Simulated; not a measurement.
Reactions of CH4FIOSi (`O[SiH](I)CF`).

Gas-phase electronic energies from the program, PBE0-D4/def2-TZVP geometries. CCSD(T)/CBS is the MP2 limit (def2-TZVPP, def2-QZVPP) plus CCSD(T) − MP2 in def2-TZVPP, frozen cores. This one scheme is used for every species. Functionals use def2-TZVPP. def2 core potentials past Kr. For I outer-core shells are correlated without core-valence functions, which leaves a few kJ/mol of doubt a bond. One conformer a species, not always the lowest.

```
                                                                   reaction  CCSD(T)/CBS(def2) (kJ/mol)
                                               `O[SiH](I)CF` → `F[SiH2]OCI`                         -35
                      `O[SiH](I)CF` + `F[SiH3]` → `O[SiH](I)[SiH2]F` + `CF`                          -3
          `O[SiH](I)CF` + `O[SiH2][SiH3]` → `O[SiH](O)CF` + `[SiH3][SiH2]I`                         -29
                                   `O[SiH](I)CF` + H₂O → `O[SiH](O)CF` + HI                           ?
                                     `O[SiH](I)CF` + H₂ → `O[SiH2]I` + `CF`                           ?
`O[SiH](I)CF` + `[SiH3][SiH2][SiH3]` → `FC[SiH]([SiH3])[SiH3]` + `O[SiH2]I`                          12
                                    `O[SiH](I)CF` + H₂ → `C[SiH](O)I` + H–F                           ?
                  `O[SiH](I)CF` + `C1C[SiH2]1` → `FC[SiH]1CC1` + `O[SiH2]I`                           9
                                             `O[SiH](I)CF` → `FC(I)O[SiH3]`                         177
                                  `O[SiH](I)CF` + CH₄ → `C[SiH](O)I` + `CF`                         -19
```

(1) Fill in the missing values. (Best estimate.)

Largest T1 diagnostic: 0.013, for `[SiH3][SiH2][SiH3]`.

Results:

(1) Computed: `O[SiH](I)CF` + H₂O → `O[SiH](O)CF` + HI: -11.7 kJ/mol; `O[SiH](I)CF` + H₂ → `O[SiH2]I` + `CF`: -32.2 kJ/mol; `O[SiH](I)CF` + H₂ → `C[SiH](O)I` + H–F: -144.1 kJ/mol.

Wall times of runs on species here (2 to 14 atoms): PBE0-D4/def2-TZVPP single point (20 runs), 0.05 to 14 s each on 2 to 4 threads, plus one NVIDIA H100 GPU for one of the runs; CCSD(T)/def2-TZVPP single point (20 runs), 0.1 s to 4.8 min each on 2 to 4 threads, plus one NVIDIA H100 GPU for 2 of the runs. They ran on various AMD EPYC, Arm Neoverse and Intel Xeon processors (where recorded). Some hosts and some GPUs were shared, so the times are rough. The program was a development build.
